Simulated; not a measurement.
Reactions of H7NSi2 (`N[SiH2][SiH3]`).

Isolated molecules relaxed with PBE0-D4/def2-TZVP; ΔE leaves out vibrations. CCSD(T)/CBS is the MP2 limit (def2-TZVPP, def2-QZVPP) plus CCSD(T) − MP2 in def2-TZVPP, frozen cores. Small cases extrapolate CCSD(T) itself. DFT in def2-TZVPP. No spin–orbit coupling; open shells (•) take unrestricted orbitals. Spin–orbit coupling would lower the free atoms: a little for Si. def2 core potentials past Kr. Bonds to In are less sure, by a few kJ/mol each and by 10 to 20 or more in all where they break to atoms, as the def2 sets lack core-valence functions. One conformer a species, not always the lowest. Close contacts that the SMILES don't draw, and that count in the energies: In···N 2.39 Å in `N[SiH2][NH][InH2]`.

```
                                                                      reaction  ωB97M-V (kJ/mol)  PBE0-D4 (kJ/mol)
                                        `N[SiH2][SiH3]` → H• + `N[SiH][SiH3]`•               385               363
                             `N[SiH2][SiH3]` + `[OH]`• → `N[SiH][SiH3]`• + H₂O              -133              -143
             `N[SiH2][SiH3]` + `O[SiH2][SiH3]` → `N[SiH2]O[SiH2][SiH3]` + SiH₄              -143              -123
                                           `N[SiH2][SiH3]` → 7 H• + N• + 2 Si•              3051              3007
                                  `N[SiH2][SiH3]` + CH₃OH → `CO[SiH2]N` + SiH₄              -122              -101
`N[SiH2][SiH3]` + `[CH3][Al]([F])[SH]` → `[CH3][Al]([F])[S][SiH3]` + `N[SiH3]`               -66               -56
                  `N[SiH2][SiH3]` + `[NH2][InH2]` → `N[SiH2][NH][InH2]` + SiH₄              -105               -88
        `N[SiH2][SiH3]` + `[NH2][AlH][OH]` → `[NH2][AlH][O][SiH2][SiH3]` + NH₃               -66               -65
                                      `N[SiH2][SiH3]` → `[SiH3]`• + `N[SiH2]`•               326               311
                                        `N[SiH2][SiH3]` → `N[SiH3]` + `[SiH2]`               225               254
```

Q: Give the CCSD(T)/CBS values in the same order. (An estimate is asked.)

A: The calculation gave: 387, -142, -139, 3051, -118, -64, -109, -68, 326, 236 kJ/mol.

Largest T1 diagnostic: 0.016, for `N[SiH][SiH3]`•.

Extrapolated directly: `N[SiH2][SiH3]` → 7 H• + N• + 2 Si•; `N[SiH2][SiH3]` + CH₃OH → `CO[SiH2]N` + SiH₄; `N[SiH2][SiH3]` → `N[SiH3]` + `[SiH2]`.

Wall times of runs on species here (2 to 14 atoms): PBE0-D4/def2-TZVPP single point (20 runs), 0.2 to 7.5 s each on 2 to 4 threads, plus one NVIDIA H100 GPU for one of the runs; wB97M-V/def2-TZVPP single point (20 runs), 0.55 to 23 s each on 2 to 4 threads, plus one NVIDIA H100 GPU for one of the runs; MP2/def2-QZVPP single point (9 runs), 4.6 to 38 s each on 2 to 4 threads, plus one NVIDIA H100 GPU for one of the runs; PBE0-D4/def2-TZVP vibrational analysis (15 runs), 0.8 s to 4.5 min each on 2 to 4 threads. They ran on various AMD EPYC and Arm Neoverse processors (where recorded). Some hosts and some GPUs were shared, and the program was a development build.
